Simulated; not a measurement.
Fm36+, 64 electrons, occupied as [Kr] 4d10 4f14 5s2 5p2.

Calculated with a radial shooting solver on a logarithmic mesh with Libxc functionals: scalar-relativistic Kohn-Sham, LB94 model potential, spin-polarised, spherical densities, finite nucleus; open shells are filled with parallel spins first (spin-orbit coupling, left out, can overturn this in heavy ions); Fermi nuclear charge, rms radius 5.89 fm (estimated from 0.836 A^(1/3) + 0.57 fm).

Energy parts (eV):
| part | energy |
|---|---|
| kinetic | 1138551.19 |
| electron-nucleus | -2312462.21 |
| Hartree | 260454.92 |
(The LB94 potential has no energy functional, so no total or exchange-correlation energy is given.)

Orbitals (lengths in bohr, moments of r in powers of bohr; r(90%) holds 90 % of the orbital's charge):
orbital,occ.,eigenvalue (eV),<r>,r(90%),<1/r>
1s up,1,-144201.8,0.01198,0.0224,143.9
1s down,1,-144201.7,0.01198,0.0224,143.9
2s up,1,-28858.72,0.05023,0.0788,34.00
2s down,1,-28858.14,0.05023,0.0788,34.00
2p up,3,-23438.71,0.04801,0.0787,26.97
2p down,3,-23437.96,0.04801,0.0787,26.97
3s up,1,-8347.469,0.1298,0.191,12.43
3s down,1,-8346.850,0.1298,0.191,12.43
3p up,3,-6869.948,0.1359,0.203,10.49
3p down,3,-6869.368,0.1359,0.203,10.49
3d up,5,-5752.427,0.1241,0.192,9.634
3d down,5,-5751.954,0.1241,0.192,9.634
4s up,1,-3047.521,0.2771,0.395,5.487
4s down,1,-3046.981,0.2772,0.396,5.485
4p up,3,-2562.278,0.3010,0.433,4.725
4p down,3,-2562.096,0.3012,0.433,4.721
4d up,5,-2133.556,0.3087,0.453,4.288
4d down,5,-2133.626,0.3090,0.454,4.284
4f up,7,-1704.978,0.2942,0.447,3.980
4f down,7,-1704.998,0.2944,0.448,3.977
5s up,1,-1490.416,0.5249,0.731,2.770
5s down,1,-1491.416,0.5238,0.730,2.778
5p up,2,-1308.196,0.5723,0.799,2.452
5p down,0,-1308.219,0.5709,0.798,2.462
5d up,0,-1133.456,0.6097,0.860,2.232
5d down,0,-1132.808,0.6078,0.858,2.242
6s up,0,-898.3156,0.8562,1.18,1.688
6s down,0,-896.2178,0.8569,1.18,1.684

The highest occupied level is 5p up at -1308.2 eV. The configuration is held as typed, so some empty levels lie below it. The density falls to 0.001 e/bohr^3 at r = 1.24 bohr. Spin moment in Bohr magnetons: 2.

The run behind this took 0.26 s of wall time on one thread (processor not recorded).
